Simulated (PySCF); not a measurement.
# Substituent chemical shifts

Parent skeleton `[F:1][B:2]([F:3])[c:4]1[cH:5][cH:6][cH:7][cH:8][cH:9]1`; one hydrogen on atom 6 is replaced by X. Hydrogens on one atom are averaged.

Computed data (PySCF): σ from GIAO-PBE0/pcSseg-1, structure optimised with PBE0-D3(BJ)/def2-SVP. One conformer, no relativistic terms, in vacuum, averaged over atoms made equivalent by symmetry, fast rotation or ring inversion.

Scale: 19F (177.25 ppm) vs CFCl3; 11B (100.73 ppm) against BF3·OEt2; TMS for 13C (184.41 ppm) and 1H (31.27 ppm) (reference shieldings calculated alike).

Parent (X = H): F1/F3 -89.0, B2 25.1, C4 128.0, C5 143.3, C6 133.7, C7 140.3, C8 133.7, C9 143.3, H(C5) 8.12 ppm. Effects are Δδ = δ(X) − δ(H), positive for deshielding.

Task: Give Δδ (ppm) for X = F, Cl, BH2, Br, NH2.

Result: 
```tsv
X	SMILES	F1/F3	B2	C4	C5	C6	C7	C8	C9	H(C5)
F	FB(F)c1cccc(F)c1	+1.6	-0.3	+2.7	-14.3	+36.3	-13.0	+1.9	-5.4	-0.38
Cl	FB(F)c1cccc(Cl)c1	+1.5	-0.3	+2.0	+0.1	+12.5	+0.7	+1.0	-2.9	-0.09
BH2	Bc1cccc(B(F)F)c1	+0.7	+0.0	-0.4	+16.9	+12.5	+15.7	-0.6	+6.7	+0.69
Br	FB(F)c1cccc(Br)c1	+1.3	-0.4	+2.0	+3.5	+9.8	+4.0	+1.1	-2.3	+0.05
NH2	Nc1cccc(B(F)F)c1	-0.6	+0.1	+1.1	-18.7	+17.3	-17.7	+1.2	-12.6	-0.99
```

Task: Which position responds most, and to which substituents?

Result: C5: from -18.7 ppm with NH2 to +16.9 ppm with BH2.

Unscaled 19F shifts against computed CFCl3 carry errors that often reach 10 to 50 ppm.

Spin–orbit coupling is absent, so the carbon bonded to Br is computed too deshielded.

Run times: 6 timed runs behind this (PBE0/pcSseg-1 NMR shielding; inputs of 14 to 16 atoms) took 21 to 67 s of wall time each (median 36 s), on one thread of various Arm Neoverse processors (where recorded). Some hosts were shared with other jobs, which can slow a run.
